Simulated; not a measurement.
Reactions of C₂H₈OSSn, SMILES `C[O][SnH2][S]C`.

Program: an electronic-structure code. Geometries: PBE0-D4/def2-TZVP. ΔE: electronic, gas phase. CBS: MP2 limit from def2 TZ/QZ plus the TZ coupled-cluster correction, frozen cores. This one scheme is used for every species, atoms too. Functionals use def2-TZVPP. No spin–orbit coupling; open shells (•) take unrestricted orbitals. Spin–orbit coupling would lower the free atoms: a little for C, O, S; strongly for Sn. Elements past krypton have def2 core potentials. Bonds to In, Sn are less sure, by a few kJ/mol each and by 10 to 20 or more in all where they break to atoms, as the def2 sets lack core-valence functions. Each species was taken in one conformer, which may not be the lowest.

```json
{"reaction": "`C[O][SnH2][S]C` + CH₃SH → `C[S][SnH2][S]C` + CH₃OH", "PBE0-D4 (kJ/mol)": "-51", "CCSD/CBS(def2) (kJ/mol)": "-42", "B2PLYP (kJ/mol)": "-38"}
{"reaction": "`C[O][SnH2][S]C` → `[CH2]` (triplet) + `C[O][SnH2][SH]`", "PBE0-D4 (kJ/mol)": "419", "CCSD/CBS(def2) (kJ/mol)": "409", "B2PLYP (kJ/mol)": "411"}
{"reaction": "`C[O][SnH2][S]C` + `C[NH][In]([F])[F]` → `C[NH][SnH2][O]C` + `C[S][In]([F])[F]`", "PBE0-D4 (kJ/mol)": "-18", "CCSD/CBS(def2) (kJ/mol)": "-17", "B2PLYP (kJ/mol)": "-18"}
{"reaction": "`C[O][SnH2][S]C` + H₂ → `C[O][SnH3]` + CH₃SH", "PBE0-D4 (kJ/mol)": "43", "CCSD/CBS(def2) (kJ/mol)": "43", "B2PLYP (kJ/mol)": "37"}
{"reaction": "`C[O][SnH2][S]C` + `N=CC=O` → `C[O][SnH2][CH]=N` + `CSC=O`", "PBE0-D4 (kJ/mol)": "48", "CCSD/CBS(def2) (kJ/mol)": "60", "B2PLYP (kJ/mol)": "48"}
{"reaction": "`C[O][SnH2][S]C` → `C[O][SnH]([CH3])[SH]`", "PBE0-D4 (kJ/mol)": "-54", "CCSD/CBS(def2) (kJ/mol)": "-61", "B2PLYP (kJ/mol)": "-58"}
{"reaction": "`C[O][SnH2][S]C` → 2 C• + 8 H• + O• + S• + Sn•", "PBE0-D4 (kJ/mol)": "4335", "CCSD/CBS(def2) (kJ/mol)": "4302", "B2PLYP (kJ/mol)": "4281"}
{"reaction": "`C[O][SnH2][S]C` + CH₄ → `C[S][SnH2][CH3]` + CH₃OH", "PBE0-D4 (kJ/mol)": "35", "CCSD/CBS(def2) (kJ/mol)": "38", "B2PLYP (kJ/mol)": "43"}
```

Task: Give the CCSD(T)/CBS values in the same order. (Estimate.)

Result: Computed: -44, 422, -16, 49, 55, -61, 4369, 39 kJ/mol.

Largest T1 diagnostic: 0.016, for `C[NH][In]([F])[F]`.

Wall-clock times of runs on species here (2 to 14 atoms): PBE0-D4/def2-TZVPP single point (17 runs), 0.05 to 7.5 s each on 2 to 4 threads, plus one NVIDIA H100 GPU for 4 of the runs; CCSD(T)/def2-TZVPP single point (17 runs), 0.1 s to 10 min each on 2 to 4 threads, plus one NVIDIA H100 GPU for 5 of the runs; PBE0-D4/def2-TZVP relaxation (17 runs), 0.15 s to 3.8 min each on 2 to 4 threads, plus one NVIDIA H100 GPU for 5 of the runs; PBE0-D4/def2-TZVP vibrational analysis (12 runs), 0.15 s to 3.8 min each on 2 to 4 threads. They ran on various AMD EPYC, Arm Neoverse and Intel Xeon processors (where recorded). Some hosts and some GPUs were shared, and the program was a development build.
